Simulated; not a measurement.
Computed with an electronic-structure code on PBE0-D4/def2-TZVP structures; ΔE is electronic, products minus reactants. CCSD(T)/CBS adds triple-zeta CCSD(T) − MP2 to the extrapolated MP2 energy (def2 sets, frozen cores). This one scheme is used for every species. DFT in def2-TZVPP. B3LYP here is the variant with VWN-RPA as its local correlation; programs differ in this. def2 core potentials past Kr. For Sn outer-core shells are correlated without core-valence functions, which leaves a few kJ/mol of doubt a bond. One conformer a species, not always the lowest.

`FC[SiH2][SnH2][F]` + H₂O → `[OH][SnH2][F]` + `FC[SiH3]`  (formal hydrolysis of the Sn–Si bond)

`FC[SiH2][SnH2][F]`:

Z-matrix (Å, degrees):
```
C
Si 1 1.900
F 1 1.389 2 110.1
H 1 1.095 2 110.9 3 -119.8
H 1 1.095 2 111.3 3 120.0
Sn 2 2.569 1 109.4 3 48.6
H 2 1.489 1 108.0 3 168.4
H 2 1.485 1 111.1 3 -71.7
F 6 1.931 2 105.3 1 -92.0
H 6 1.707 2 115.8 1 22.6
H 6 1.708 2 115.5 1 154.6
```

H₂O:

Cartesian coordinates in Å:
```
O -0.024 -0.366 -0.131
H 0.202 0.421 -0.632
H -0.179 -0.055 0.763
```

`[OH][SnH2][F]`:

Cartesian coordinates in Å:
```
O 0.600 0.901 -1.061
Sn -0.394 -0.254 0.152
F 0.896 -1.507 0.831
H 1.311 1.390 -0.641
H -0.929 0.587 1.530
H -1.484 -1.117 -0.812
```

`FC[SiH3]`:

Z-matrix (Å, degrees):
```
C
Si 1 1.895
F 1 1.391 2 110.4
H 1 1.095 2 111.2 3 120.0
H 1 1.095 2 111.2 3 -120.0
H 2 1.484 1 110.0 3 60.5
H 2 1.484 1 110.0 3 -60.5
H 2 1.488 1 107.8 3 180.0
```

(1) Is it downhill or uphill in electronic energy at CCSD(T)/CBS, and by how much? (Best estimate.)

(2) What do these levels give: ωB97M-V, r2SCAN, B3LYP, HF/def2-QZVPP, SCS-MP2/def2-QZVPP, HF/CBS(def2)? (Best estimate.)

Largest T1 diagnostic among the species: 0.014.

Results:

(1) Computed: Nearly level: ΔE = -0.5 kcal/mol.

(2) The calculation gave: ωB97M-V -1.0, r2SCAN -1.0, B3LYP -2.2, HF/def2-QZVPP -5.2, SCS-MP2/def2-QZVPP -2.9, HF/CBS(def2) -5.2 kcal/mol.

In def2-TZVPP, CCSD(T) changes the Hartree–Fock value by +3.6 kcal/mol (the triples alone add +0.1 kcal/mol) and MP2 changes it by +3.3 kcal/mol. The D4 term adds +1.7 kcal/mol with B3LYP and +1.0 kcal/mol with PBE0; it sums over pairs of atoms, weighted by their polarisabilities, and B3LYP, whose exchange is more repulsive, gets the larger term.

Wall-clock times of runs on species here (3 to 11 atoms): CCSD(T)/def2-QZVPP single point, 1.4 s on 2 threads; PBE0-D4/def2-TZVPP single point (4 runs), 0.2 to 6 s each on 2 threads; CCSD(T)/def2-TZVPP single point (4 runs), 0.3 to 23 s each on 2 threads, plus one NVIDIA H100 GPU for 2 of the runs; wB97M-V/def2-TZVPP single point (4 runs), 0.55 to 19 s each on 2 threads; PBE0-D4/def2-TZVP relaxation (4 runs), 0.8 to 20 s each on 2 threads, plus one NVIDIA H100 GPU for one of the runs; PBE0-D4/def2-TZVP vibrational analysis (3 runs), 0.8 to 55 s each on 2 threads. They ran on AMD EPYC 7R13 or Arm Neoverse V2 (where recorded). Some hosts and some GPUs were shared, and the program was a development build.
